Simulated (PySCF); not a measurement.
C4H5Si, charge +1, triplet, at a GFN2-xTB geometry of the parent state (a state made from the parent by changing its charge; the spin is typed, not shown lowest).

Here is a job for PySCF.
```python
from pyscf import gto, scf, dft

mol = gto.Mole()
mol.atom = '''
    C     0.445914   -1.251631   -0.250161
    C    -0.854273   -1.187022   -0.476427
    C    -1.450411    0.135479   -0.235507
    C    -0.612098    1.093081    0.176771
    Si    1.146253    0.395681    0.320147
    H    -1.481545   -1.999804   -0.810576
    H    -2.511765    0.272484   -0.397747
    H    -0.948085    2.096591    0.381372
    H     2.077680    0.986420   -0.636471
    H     1.641373    0.365331    1.693311
'''
mol.basis = 'sto-3g'
mol.charge = 1
mol.spin = 2
mol.verbose = 4
mol.build()

mf = dft.UKS(mol)
mf.xc = 'r2scan'
mf.kernel()
```

**Question.** What does this run give for the Mulliken (on the basis functions themselves) charges in atom order, number of basis functions, nuclear repulsion energy, HOMO energy, total energy, <S^2>?

**Answer.** 
| Item | Result |
|---|---|
| Mulliken (on the basis functions themselves) charges in atom order | C1 0.02, C2 -0.04, C3 -0.01, C4 -0.13, Si5 0.71, H6 0.18, H7 0.17, H8 0.16, H9 -0.03, H10 -0.03 |
| number of basis functions | 34 |
| nuclear repulsion energy | 191.6495 Eh |
| HOMO energy | -11.44 eV |
| total energy | -439.2050 Eh |
| <S^2> | 2.024 |

These values belong to the state on which the SCF converged, which isn't shown to be the lowest.
